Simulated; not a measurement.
All-electron atom: Bh I in [Rn] 5f14 6d5 7s2 (the NIST ground configuration).

Method: scalar-relativistic Kohn-Sham, PW91, spin-polarised, spherical densities, point nucleus; open shells are filled with parallel spins first (spin-orbit coupling, left out, can overturn this in heavy ions); computed with a radial shooting solver on a logarithmic mesh with Libxc functionals.

Energy parts (hartree):
part                        energy
total                  -41572.1165
kinetic                 53659.1794
electron-nucleus      -109612.7767
Hartree                 15010.8396
exchange-correlation     -629.3587

Orbitals (lengths in bohr, moments of r in powers of bohr; <r^-3> diverges for s and p1/2):
orbital  occ.  eigenvalue (hartree)  <r^-3>
1s up       1             -6276.982       -
1s down     1             -6276.982       -
2s up       1             -1249.752       -
2s down     1             -1249.749       -
2p up       3             -963.1248   93490
2p down     3             -963.1212   93490
3s up       1             -330.2329       -
3s down     1             -330.2317       -
3p up       3             -253.3445   24130
3p down     3             -253.3433   24130
3d up       5             -203.1206    2257
3d down     5             -203.1181    2257
4s up       1             -91.62533       -
4s down     1             -91.62222       -
4p up       3             -66.75300    6854
4p down     3             -66.75022    6854
4d up       5             -47.61806   600.4
4d down     5             -47.61472   600.4
4f up       7             -29.17165   140.3
4f down     7             -29.16851   140.3
5s up       1             -22.46905       -
5s down     1             -22.46148       -
5p up       3             -14.33387    1879
5p down     3             -14.32735    1879
5d up       5              -7.53967   142.1
5d down     5              -7.53321   142.1
5f up       7              -1.32168   21.41
5f down     7              -1.30365   21.64
6s up       1              -3.61629       -
6s down     1              -3.57999       -
6p up       3              -1.62629   317.5
6p down     3              -1.55391   328.2
6d up       5              -0.19503   10.48
6d down     0              -0.10029   9.972
7s up       1              -0.29884       -
7s down     1              -0.21838       -

The highest occupied level is 6d up at -5.307 eV. Spin moment in Bohr magnetons: 5. The density falls to 0.001 e/bohr^3 at r = 4.68 bohr. For comparison, the ionisation energy in NIST's Atomic Spectra Database is 7.7 eV (semi-empirical). In exact Kohn-Sham theory the highest level is minus the ionisation energy, but local and semilocal functionals leave it too shallow, through self-interaction and a potential that decays too fast; potentials with the right tail come closer.

Run on one thread of a shared host, so times are rough (Arm Neoverse N1): 0.56 s of CPU time, 0.56 s wall, 15 iterations on 2728 mesh points.
